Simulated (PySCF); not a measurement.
These are PBE-D3(BJ)/def2-TZVP // B3LYP-D3(BJ)/def2-TZVP in PySCF values and carry that method's errors. Gas-phase values, no solvent. One relaxed conformer stands for a flexible species; it need not be the lowest. Excitations are Tamm–Dancoff values on a coarser integration grid. The basis has no diffuse functions, so Rydberg states are missing or too high.

Reference species (SMILES): `NC(=B)N` (N–C–N–H torsion -64°, N–C–N–H torsion -64°) (neutral, multiplicity 1).

```json
{
 "S1 oscillator strength": "0.003",
 "S1–T1 gap (TDA)": "0.64 eV"
}
```

Changed species: `[H]/N=B/NC` (C–N–B–N torsion 81°).

Question: Predict the effect on the S1 oscillator strength and S1–T1 gap (TDA).

Answer: the S1 oscillator strength hardly moves; the S1–T1 gap (TDA) decreases by 0.43 eV, to 0.21 eV.
